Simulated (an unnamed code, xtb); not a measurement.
Molecule: O₂, charge 2, multiplicity 1. SMILES: [O+]#[O+]

Atoms: O1, O2. Bonds: O1-O2.

Optimised bond lengths (Å) and angles (degrees) at several levels: GFN-FF with xtb; HF/def2-TZVP with the unnamed code; MP2/def2-TZVP with the unnamed code.

| coordinate | GFN-FF | HF/def2-TZVP | MP2/def2-TZVP |
|---|---|---|---|
| O1-O2 | 1.359 | 0.988 | ? |

Task: What belongs in the gaps?

Result: 
- O1-O2, MP2/def2-TZVP: 1.135
